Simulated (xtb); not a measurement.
xtb input (GFN1-xTB):

```bash
xtb mol.xyz --gfn 1 --sp --chrg 0 --uhf 1
```
mol.xyz:
```
17

C     -2.27486008    -0.51736437    -1.03478591
C     -1.64988732     0.21539019     0.16517997
C     -0.34875673    -0.35784894     0.59890388
C      0.93184616     0.37681533     0.44359211
C      1.35612331     0.52540917    -1.02466243
O      1.92803086    -0.32468170     1.19068545
H     -2.43113331    -1.57270680    -0.80410268
H     -3.24118476    -0.08177839    -1.29837853
H     -1.62453084    -0.46209101    -1.90931701
H     -2.36666892     0.17968772     0.99588294
H     -1.52729365     1.27438447    -0.08216508
H     -0.29817783    -1.37757272     0.96022045
H      0.80928359     1.39243189     0.85813628
H      2.28373772     1.10090834    -1.10074810
H      0.59173285     1.05150471    -1.59898499
H      1.51362120    -0.45833453    -1.46863825
H      2.77957512     0.09661156     1.03324575
```

Output:

```
-----------------------------------------------------------
     |                   =====================                   |
     |                           x T B                           |
     |                   =====================                   |
     |                         S. Grimme                         |
     |          Mulliken Center for Theoretical Chemistry        |
     |                    University of Bonn                     |
      -----------------------------------------------------------

   xtb is free software: you can redistribute it and/or modify it under
   the terms of the GNU Lesser General Public License as published by
   the Free Software Foundation, either version 3 of the License, or
   (at your option) any later version.

   xtb is distributed in the hope that it will be useful,
   but WITHOUT ANY WARRANTY; without even the implied warranty of
   MERCHANTABILITY or FITNESS FOR A PARTICULAR PURPOSE.  See the
   GNU Lesser General Public License for more details.

   Cite this work as:
   * C. Bannwarth, E. Caldeweyher, S. Ehlert, A. Hansen, P. Pracht,
     J. Seibert, S. Spicher, S. Grimme, WIREs Comput. Mol. Sci., 2020, 11,
     e01493. DOI: 10.1002/wcms.1493

   for GFN2-xTB:
   * C. Bannwarth, S. Ehlert and S. Grimme., J. Chem. Theory Comput., 2019,
     15, 1652-1671. DOI: 10.1021/acs.jctc.8b01176
   for GFN1-xTB:
   * S. Grimme, C. Bannwarth, P. Shushkov, J. Chem. Theory Comput., 2017,
     13, 1989-2009. DOI: 10.1021/acs.jctc.7b00118
   for GFN0-xTB:
   * P. Pracht, E. Caldeweyher, S. Ehlert, S. Grimme, ChemRxiv, 2019, preprint.
     DOI: 10.26434/chemrxiv.8326202.v1
   for GFN-FF:
   * S. Spicher and S. Grimme, Angew. Chem. Int. Ed., 2020, 59, 15665-15673.
     DOI: 10.1002/anie.202004239

   for ALPB and GBSA implicit solvation:
   * S. Ehlert, M. Stahn, S. Spicher, S. Grimme, J. Chem. Theory Comput.,
     2021, 17, 4250-4261. DOI: 10.1021/acs.jctc.1c00471

   for ddCOSMO and CPCM-X implicit solvation:
   * M. Stahn, S. Ehlert, S. Grimme, J. Phys. Chem. A,
     2023, XX, XXXX-XXXX. DOI: 10.1021/acs.jpca.3c04382

   for DFT-D4:
   * E. Caldeweyher, C. Bannwarth and S. Grimme, J. Chem. Phys., 2017,
     147, 034112. DOI: 10.1063/1.4993215
   * E. Caldeweyher, S. Ehlert, A. Hansen, H. Neugebauer, S. Spicher,
     C. Bannwarth and S. Grimme, J. Chem. Phys., 2019, 150, 154122.
     DOI: 10.1063/1.5090222
   * E. Caldeweyher, J.-M. Mewes, S. Ehlert and S. Grimme, Phys. Chem. Chem. Phys.
     2020, 22, 8499-8512. DOI: 10.1039/D0CP00502A

   for sTDA-xTB:
   * S. Grimme and C. Bannwarth, J. Chem. Phys., 2016, 145, 054103.
     DOI: 10.1063/1.4959605

   in the mass-spec context:
   * V. Asgeirsson, C. Bauer and S. Grimme, Chem. Sci., 2017, 8, 4879.
[...]
         :: dispersion energy         -0.005878717726 Eh    ::
         :: halogen bond corr.         0.000000000000 Eh    ::
         :: add. restraining           0.000000000000 Eh    ::
         :: total charge              -0.000000000000 e     ::
         :::::::::::::::::::::::::::::::::::::::::::::::::::::

           -------------------------------------------------
          |                Property Printout                |
           -------------------------------------------------

    * Orbital Energies and Occupations

         #    Occupation            Energy/Eh            Energy/eV
      -------------------------------------------------------------
         1        2.0000           -0.7684749             -20.9113
       ...           ...                  ...                  ...
         7        2.0000           -0.5871527             -15.9772
         8        2.0000           -0.5673286             -15.4378
         9        2.0000           -0.5609699             -15.2648
        10        2.0000           -0.5405894             -14.7102
        11        2.0000           -0.5270268             -14.3411
        12        2.0000           -0.5200016             -14.1500
        13        2.0000           -0.5135198             -13.9736
        14        2.0000           -0.5046241             -13.7315
        15        2.0000           -0.4908550             -13.3568
        16        2.0000           -0.4813084             -13.0971
        17        2.0000           -0.4682767             -12.7425
        18        2.0000           -0.4560560             -12.4099
        19        1.0000           -0.3348363              -9.1114 (HOMO)
        20                         -0.1337464              -3.6394 (LUMO)
        21                         -0.1261796              -3.4335
        22                         -0.1185436              -3.2257
        23                         -0.1079683              -2.9380
        24                         -0.0935033              -2.5444
        25                         -0.0765949              -2.0843
        26                         -0.0698619              -1.9010
        27                         -0.0583249              -1.5871
        28                         -0.0506968              -1.3795
        29                         -0.0442497              -1.2041
        30                         -0.0424423              -1.1549
       ...                                ...                  ...
        46                          0.4725873              12.8598
      -------------------------------------------------------------
                  HL-Gap            0.2010898 Eh            5.4719 eV
             Fermi-level           -0.3148687 Eh           -8.5680 eV

  Mulliken/CM5 charges         n(s)   n(p)   n(d)
     1C    -0.07974 -0.23009   1.011  3.069  0.000
     2C    -0.02986 -0.13761   1.023  3.007  0.000
     3C    -0.09236 -0.15334   1.089  3.004  0.000
     4C     0.23703  0.19240   1.010  2.753  0.000
     5C    -0.10625 -0.25278   1.022  3.085  0.000
     6O    -0.56933 -0.77990   1.696  4.874  0.000
     7H     0.03038  0.08198   0.970  0.000  0.000
     8H     0.02904  0.07990   0.971  0.000  0.000
     9H     0.02585  0.07769   0.974  0.000  0.000
    10H     0.03520  0.08947   0.965  0.000  0.000
    11H     0.01979  0.07546   0.980  0.000  0.000
    12H     0.04811  0.10726   0.952  0.000  0.000
    13H     0.01565  0.08039   0.984  0.000  0.000
    14H     0.02869  0.08151   0.971  0.000  0.000
    15H     0.03256  0.08522   0.967  0.000  0.000
    16H     0.04060  0.09478   0.959  0.000  0.000
    17H     0.33464  0.50765   0.665  0.000  0.000

Wiberg/Mayer (AO) data.
largest (>0.10) Wiberg bond orders for each atom

 ---------------------------------------------------------------------------
     #   Z sym  total        # sym  WBO       # sym  WBO       # sym  WBO
 ---------------------------------------------------------------------------
     1   6 C    3.994 --     7 H    0.988     9 H    0.988     8 H    0.987
                             2 C    0.979
     2   6 C    3.998 --     3 C    1.070     1 C    0.979    11 H    0.978
                            10 H    0.954
     3   6 C    3.302 --     2 C    1.070     4 C    1.053    12 H    0.977
     4   6 C    3.920 --     3 C    1.053     5 C    0.961    13 H    0.947
                             6 O    0.946
     5   6 C    3.993 --    16 H    0.986    14 H    0.985    15 H    0.984
                             4 C    0.961
     6   8 O    1.908 --     4 C    0.946    17 H    0.884
     7   1 H    1.007 --     1 C    0.988
     8   1 H    1.005 --     1 C    0.987
     9   1 H    1.010 --     1 C    0.988
    10   1 H    1.011 --     2 C    0.954
    11   1 H    1.006 --     2 C    0.978
    12   1 H    1.001 --     3 C    0.977
    13   1 H    1.015 --     4 C    0.947
    14   1 H    1.007 --     5 C    0.985
    15   1 H    1.008 --     5 C    0.984
    16   1 H    1.010 --     5 C    0.986
    17   1 H    0.900 --     6 O    0.884
 ---------------------------------------------------------------------------

Topologies differ in total number of bonds
Writing topology from bond orders to xtbtopo.mol

 dipole moment from electron density (au)
     X       Y       Z
   0.1738   0.8143  -0.6410  total (Debye):    2.671

           -------------------------------------------------
          | TOTAL ENERGY              -21.136668871424 Eh   |
          | GRADIENT NORM               0.020900772349 Eh/α |
          | HOMO-LUMO GAP               5.471933097779 eV   |
           -------------------------------------------------

------------------------------------------------------------------------
------------------------------------------------------------------------
 total:
Note: The following floating-point exceptions are signalling: IEEE_DENORMAL
normal termination of xtb
 SCF:
```
